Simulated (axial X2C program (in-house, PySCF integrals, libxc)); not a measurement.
**Ω levels of OPaO from open-shell CI on f(δφ)1 f(π)0**

Computed with an in-house all-electron X2C program for linear molecules (integrals from PySCF): two-component X2C with atomic mean-field Coulomb and Gaunt terms, basis O dyall-v2z, Pa dyall-v2z (cores contracted in-house). Orbitals come from Hartree–Fock averaged over the configuration Pa f(δφ)1 f(π)0; CI then distributes these electrons over the f(δφ), f(π) shells of Pa.

O–Pa–O held linear, both bonds 1.865 Å (near the minimum of the configuration average).

Active spinors (ω > 0):

```tsv
shell	ω	ε (eV)	character
f(δφ)	5/2	6.50	100% Pa f
f(δφ)	3/2	6.52	100% Pa f
f(δφ)	5/2	6.88	100% Pa f
f(δφ)	7/2	6.91	100% Pa f
f(π)	1/2	7.16	93% Pa f, 5% Pa p
f(π)	3/2	7.20	90% Pa f, 7% Pa p
```

Lowest levels of this model:

```
  Ω  energy (cm⁻¹)    g∥  configuration
5/2              0  4.16    100% f(δφ)1
3/2           2260  2.04    100% f(δφ)1
7/2           4321  8.00    100% f(δφ)1
5/2           5782  5.84    100% f(δφ)1
```

g∥ is the magnitude of 2⟨Lz + ge Sz⟩ for the +Ω component.

(1) From Ω and g∥ of the lowest level, whose 2⟨Lz + ge Sz⟩ is positive, find ⟨Sz⟩ and ⟨Lz⟩ (ge = 2.0023).

Occupations of the active spinors in the lowest level by ω, shell by shell in order of energy: -7/2: 0.00; -5/2: 0.00 0.00; -3/2: 0.00 0.00; -1/2: 0.00; 1/2: 0.00; 3/2: 0.00 0.00; 5/2: 0.98 0.02; 7/2: 0.00. The leading determinant has weight 0.98 among 2.

This point took 2.1 s on 1 thread of Arm Neoverse V2, on a shared host.

There is no dynamic correlation: spin–orbit spacings and, for f shells, spacings inside one term are the most reliable numbers, splittings between terms come out too wide, and energies between configurations are not reliable, so the lowest level need not be the ground state of the molecule. At most 6 roots were kept for each Ω > 0 (twice that for Ω = 0) within 3.5 eV of the lowest, so higher up levels can be missing between those listed; levels with Ω > 0 are doubly degenerate and listed once, Ω = 0 levels singly. States that fill the shells left empty in the average are placed too high. The molecule was held linear; bending was not examined.

Results:

(1) Ω = ⟨Lz⟩ + ⟨Sz⟩ = 5/2 and ⟨Lz⟩ + ge⟨Sz⟩ = 2.080, so ⟨Sz⟩ = -0.42 and ⟨Lz⟩ = 2.92.
